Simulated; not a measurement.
The numbers below are computed, except where a source is named.
Kr V, 32 electrons, occupied as [Ar] 3d10 4s2 4p2 (the NIST ground configuration). Level of theory: Dirac Kohn-Sham, SOGGA, spin-unpolarised, spherical densities, point nucleus; open shells fill j = l - 1/2 first (a radial shooting solver on a logarithmic mesh with Libxc functionals).

Normalised radial functions P(r) = r R(r) (large component), r in bohr:

r,3p1/2
0.002688,0.0064
0.003977,0.0119
0.005839,0.0224
0.008642,0.0431
0.01279,0.0823
0.01893,0.1538
0.02801,0.2749
0.04146,0.4565
0.06135,0.6718
0.0908,0.8061
0.1344,0.6371
0.1989,-0.0173
0.2943,-0.9498
0.4356,-1.4804
0.6446,-1.1849
0.954,-0.5165
1.412,-0.1091
2.089,-0.0085
3.092,-0.0002
4.576,0.0000

3p1/2: eigenvalue -256.49 eV, 1 radial node at r = 0.197 bohr, <r> = 0.533 bohr, 90 % of the charge inside 0.812 bohr.

The calculation behind this took 0.1 s of wall time on one thread (processor not recorded).
